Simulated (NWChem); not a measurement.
```csv
,SMILES,formula,geometry optimised at
A,C[Te]N,CH5NTe,PBE0/def2-SVP
B,O=C1CC[C@@H]1F,C4H5FO,B3LYP/6-31G* (spherical d)
C,[SH][Cr](=[NH])(=[O])[SH],CrNH3S2O,B3LYP/6-31G* (spherical d)
D,[CH3][SnH2][CH3],C2H8Sn,PBE0/def2-SVP
```

Q: Rank by dipole moment, lowest first, as NWChem gives it at MN15-L/def2-SVP; def2 core potentials past Kr. Flexible species stand in one conformer each, which need not be the lowest.

A: D (0.80 D), C (1.40 D), A (1.95 D), B (3.49 D)
